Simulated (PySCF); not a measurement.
## Rotational lines of AtF

Lines J+1 ← J of the vibrational ground state, computed from RHF-CCSD(T) constants of AtF, ¹Σ⁺ (singlet), closed shell (At def2-TZVPP with ECP60, F def2-TZVPP; scalar-relativistic core potentials (PySCF 2.14); masses 209.9871 and 18.9984 u), in MHz:

```
J   ν (MHz)
2   43021.2
3   57361.0
4   71700.4
5   86039.1
6  100377.2
```

Task: Find B0 and the effective bond length r0; with αe = 0.00149 cm⁻¹, find Re.

Result: ν = 2B0(J+1) − 4D(J+1)³ gives B0 = 0.23917 cm⁻¹. With the reduced mass μred = 17.422 u, r0 = √(16.8576/(μred·B0)) (u, cm⁻¹, Å) = 2.0114 Å. Be = B0 + αe/2 = 0.23991 cm⁻¹ gives Re = 2.008 Å.

Correlated steps freeze 5 core orbitals. These are scalar-relativistic numbers at best; spin–orbit coupling would shift them, the dissociation energy most. Where the molecule has an RHF reference, its open-shell atoms are computed with UHF.
